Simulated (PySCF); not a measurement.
Input of a response calculation (the driver script's job line, then coordinates in Å):

```
{"job": {"kind": "uv", "xc": "CAM-B3LYP", "basis": "def2-SVPD", "nstates": 8, "ntriplets": 3}, "charge": 0, "multiplicity": 1}
O     -1.433611     0.853798    -1.461812
Si    -1.465807    -0.395327    -0.423715
O     -1.993029     0.007266     1.060404
C      0.284433    -1.083541    -0.068387
C      1.170565     0.006234     0.404124
C      2.074039     0.594417    -0.361583
Br     3.135772     2.052995     0.239341
H     -0.809025     1.571327    -1.387627
H     -2.336300    -1.328016    -1.115271
H     -2.825659     0.451913     1.195240
H      0.684717    -1.534836    -0.974970
H      0.216829    -1.854600     0.695310
H      1.007967     0.349414     1.416350
H      2.288431     0.308484    -1.378956
```

Theory: TDDFT CAM-B3LYP/def2-SVPD, vertical, gas phase, core orbitals frozen in the response (PySCF). Job line and output are in the format of a driver script around the code.

Question: Give the output without the SCF cycles.

Answer: 
```
converged SCF energy = -3132.1405300254

Static polarisability (au): isotropic 91.702, principal 75.154 77.184 122.767

Singlet excitations
state   eV       nm        f      main configurations
  1   5.5992    221.4   0.00062   H->L+2 0.48, H->L+1 0.28
  2   6.1549    201.4   0.38306   H->L+1 0.44, H->L 0.44
  3   6.4575    192.0   0.00776   H->L+2 0.30, H->L 0.25, H->L+1 0.20
  4   6.6464    186.5   0.00100   H-1->L+2 0.53, H-1->L+1 0.30
  5   6.9556    178.3   0.00193   H-1->L+1 0.50, H-1->L 0.31, H-1->L+2 0.11
  6   7.1143    174.3   0.00291   H->L+3 0.51, H->L+5 0.14, H->L+4 0.11
  7   7.3958    167.6   0.00829   H->L+4 0.66, H->L+3 0.11
  8   7.4130    167.3   0.02106   H->L+5 0.61, H->L+6 0.09

Triplet excitations (Tamm-Dancoff, eV): 4.0575 5.1077 5.9521
```

Geometry: GFN2-xTB, one conformer, isolated molecule. The CAM-B3LYP/def2-SVPD calculation is non-relativistic and has no spin–orbit coupling, an omission that weighs most on bromine.

H and L stand for HOMO and LUMO.

Time: 1.7 min of wall time; peak memory 1.1 GiB. Hardware: an Arm Neoverse N1 with one thread, on a shared host.

Conformer computed: `[OH:1][SiH:2]([OH:3])[CH2:4]/[CH:5]=[CH:6]/[Br:7]`: O1–Si2–C4–C5 55°, Si2–C4–C5–C6 -102°, H–O1–Si2–O3 70°, H–O3–Si2–O1 54°.
